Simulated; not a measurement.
Values are calculated unless marked as measured or tabulated.
All-electron atom: At LXVII in [Ar] 3d1. Code: a radial shooting solver on a logarithmic mesh with Libxc functionals. Model: Dirac Kohn-Sham, PBE, spin-unpolarised, spherical densities, finite nucleus; open shells fill j = l - 1/2 first; Fermi nuclear charge, rms radius 5.5391 fm.

Unscreened Slater integrals over Kohn-Sham orbitals (eV). Large and small components are both included. Empty in this configuration: 3d5/2.

integral,value
"F0(3d3/2,3d3/2)",179.85
"F2(3d3/2,3d3/2)",92.411
"F0(3d3/2,3p3/2)",162.68
"F2(3d3/2,3p3/2)",75.966
"G1(3d3/2,3p3/2)",75.917
"G3(3d3/2,3p3/2)",51.643
"F0(3d3/2,3p1/2)",171.59
"G1(3d3/2,3p1/2)",91.220
"F0(3d3/2,3s1/2)",165.07
"G2(3d3/2,3s1/2)",63.740
"F0(3d3/2,3d5/2)",177.05
"F2(3d3/2,3d5/2)",91.450
"G2(3d3/2,3d5/2)",88.933
"G4(3d3/2,3d5/2)",57.624
"F0(3p3/2,3p3/2)",152.89
"F2(3p3/2,3p3/2)",75.701
"F0(3p3/2,3p1/2)",159.67
"G2(3p3/2,3p1/2)",75.285
"F0(3p3/2,3s1/2)",154.55
"G1(3p3/2,3s1/2)",99.511
"F0(3p3/2,3d5/2)",160.66
"F2(3p3/2,3d5/2)",76.389
"G1(3p3/2,3d5/2)",78.035
"G3(3p3/2,3d5/2)",53.126
"F0(3p1/2,3p1/2)",167.96
"F0(3p1/2,3s1/2)",161.63
"G1(3p1/2,3s1/2)",99.121
"F0(3p1/2,3d5/2)",169.17
"G3(3p1/2,3d5/2)",59.857
"F0(3s1/2,3s1/2)",156.66
"F0(3s1/2,3d5/2)",163.00
"G2(3s1/2,3d5/2)",65.013
"F0(3d5/2,3d5/2)",174.43
"F2(3d5/2,3d5/2)",90.703
"F4(3d5/2,3d5/2)",58.810

Timing: the run behind this needed 0.04 s of wall time on one thread (processor not recorded).
